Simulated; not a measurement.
Reaction (cleavage of the B–Al bond): `[BH2][AlH][O]C` + `BNC` → `BN(B)C` + `C[O][AlH2]`

Gas-phase electronic energies from the program, PBE0-D4/def2-TZVP geometries. CBS: MP2 limit from def2 TZ/QZ plus the TZ coupled-cluster correction, frozen cores. This one scheme is used for every species. One conformer a species, not always the lowest.

`[BH2][AlH][O]C`:

```xyz
10

B    -1.884    0.677   -0.686
Al   -0.650   -1.046   -0.478
O     0.892   -0.919    0.211
C     1.643    0.133    0.735
H    -1.881    1.366   -1.669
H    -2.660    1.029    0.158
H    -1.054   -2.512   -0.928
H     1.897   -0.067    1.782
H     2.581    0.244    0.179
H     1.115    1.096    0.696
```

`BNC`:

Z-matrix (Å, degrees):
```
C
N 1 1.444
H 1 1.090 2 109.0
H 1 1.094 2 111.6 3 119.5
H 1 1.094 2 111.6 3 -119.5
B 2 1.383 1 126.9 3 0.1
H 2 1.008 1 113.9 3 -179.9
H 6 1.197 2 118.8 1 180.0
H 6 1.199 2 118.9 1 -0.0
```

`BN(B)C`:

Z-matrix (Å, degrees):
```
C
N 1 1.464
H 1 1.089 2 110.1
H 1 1.092 2 110.7 3 120.2
H 1 1.092 2 110.7 3 -120.1
B 2 1.420 1 118.9 3 -179.7
B 2 1.418 1 120.4 3 0.3
H 6 1.198 2 119.1 1 0.0
H 6 1.192 2 119.1 1 -180.0
H 7 1.198 2 119.3 1 -0.0
H 7 1.193 2 118.9 1 180.0
```

`C[O][AlH2]`:

Cartesian coordinates in Å:
```
C -0.639 1.013 0.395
O -0.509 -0.357 0.155
Al 0.719 -1.328 -0.471
H -1.491 1.414 -0.164
H 0.256 1.579 0.104
H -0.822 1.193 1.460
H 2.076 -0.644 -0.921
H 0.411 -2.872 -0.559
```

```tsv
species	CCSD/def2-TZVPP energy (Eh)
`[BH2][AlH][O]C`	-383.51613
`BNC`	-121.10077
`BN(B)C`	-146.49390
`C[O][AlH2]`	-358.17256
```

(1) Work out ΔE.

Largest T1 diagnostic among the species: 0.012.

Results:

(1) ΔE = (-146.49390) + (-358.17256) − (-383.51613) − (-121.10077) = -0.04956 Eh = -130.1 kJ/mol. CCSD(T)/CBS gives -131.5 kJ/mol.

Leaving LDA and LC-ωPBE aside and taking each functional with its dispersion term where it has one, the values, not all of them listed here, spread over 16.5 kJ/mol, from B97M-V to PBE-D4. LDA lies −12.7 kJ/mol from PBE without D4. From BLYP to BHLYP (50 % exact exchange), in def2-TZVPP and without D4, ΔE moves by −8.8 kJ/mol.

Wall-clock times of runs on species here (8 to 11 atoms): PBE-D4/def2-TZVPP single point (4 runs), 0.85 to 3 s each on 2 to 4 threads; LC-wPBE/def2-TZVPP single point (4 runs), 0.85 to 3.2 s each on 2 to 4 threads; CCSD(T)/def2-TZVPP single point (4 runs), 5.5 to 77 s each on 2 to 4 threads, plus one NVIDIA H100 GPU for one of the runs; PBE0-D4/def2-TZVP vibrational analysis (4 runs), 27 s to 2.2 min each on 2 to 4 threads. They ran on various AMD EPYC and Arm Neoverse processors. The hosts and some GPUs were shared, and the program was a development build.
